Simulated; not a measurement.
Species: Rg. Configuration: [Rn] 5f14 6d10 7s1 (a chosen configuration; the ground configuration is not known).

Calculated with a radial shooting solver on a logarithmic mesh with Libxc functionals: scalar-relativistic Kohn-Sham, LDA (Slater exchange, Perdew-Wang correlation), spin-polarised, spherical densities, finite nucleus; open shells are filled with parallel spins first (spin-orbit coupling, left out, can overturn this in heavy ions); Fermi nuclear charge, rms radius 6.05 fm (estimated from 0.836 A^(1/3) + 0.57 fm).

Energy parts (eV):
| part | energy |
|---|---|
| total | -1245180.99 |
| kinetic | 1633980.64 |
| electron-nucleus | -3306970.31 |
| Hartree | 445486.81 |
| exchange-correlation | -17678.14 |

Orbitals (lengths in bohr, moments of r in powers of bohr; <r^-3> diverges for s and p1/2; r(max) is where P^2 peaks; r(90%) holds 90 % of the orbital's charge):
orbital  occ.  eigenvalue (eV)  r(90%)    r(max)  <r^-3>
1s up       1        -187345.5  0.0190  0.005409       -
1s down     1        -187345.4  0.0190  0.005409       -
2s up       1        -37959.97  0.0664   0.03495       -
2s down     1        -37959.96  0.0664   0.03495       -
2p up       3        -28727.07  0.0692   0.03225  111100
2p down     3        -28727.07  0.0692   0.03225  111100
3s up       1        -10140.43   0.161    0.1010       -
3s down     1        -10140.43   0.161    0.1010       -
3p up       3        -7673.982   0.178    0.1093   29110
3p down     3        -7673.975   0.178    0.1093   29110
3d up       5        -6143.418   0.169   0.09049    2591
3d down     5        -6143.412   0.169   0.09049    2591
4s up       1        -2873.281   0.334    0.2239       -
4s down     1        -2873.272   0.334    0.2239       -
4p up       3        -2074.799   0.376    0.2500    8412
4p down     3        -2074.788   0.376    0.2500    8412
4d up       5        -1492.694   0.397    0.2528   705.2
4d down     5        -1492.682   0.397    0.2528   705.2
4f up       7        -947.5858   0.390    0.2130   165.5
4f down     7        -947.5748   0.390    0.2130   165.5
5s up       1        -732.9643   0.648    0.4465       -
5s down     1        -732.9485   0.648    0.4465       -
5p up       3        -467.1910   0.754    0.5108    2395
5p down     3        -467.1713   0.754    0.5108    2395
5d up       5        -256.2419   0.869    0.5625   176.2
5d down     5        -256.2163   0.869    0.5625   176.2
5f up       7         -63.3048    1.10    0.6261   29.33
5f down     7         -63.2713    1.10    0.6261   29.34
6s up       1        -126.3501    1.34    0.8905       -
6s down     1        -126.3090    1.34    0.8905       -
6p up       3         -56.4932    1.71     1.084   460.4
6p down     3         -56.3975    1.71     1.084   461.6
6d up       5          -6.7627    2.90     1.448   16.75
6d down     5          -6.4303    2.88     1.442   17.03
7s up       1          -8.8435    3.78     2.157       -
7s down     0          -8.3443    3.81     2.152       -

The highest occupied level is 6d down at -6.430 eV. The configuration is held as typed, so some empty levels lie below it. The electron density at the nucleus is 3.678e+07 e/bohr^3 (large components only). The density falls to 0.001 e/bohr^3 at r = 4.35 bohr.

Time and hardware: the calculation behind this needed 0.39 s of wall time on one thread (processor not recorded).
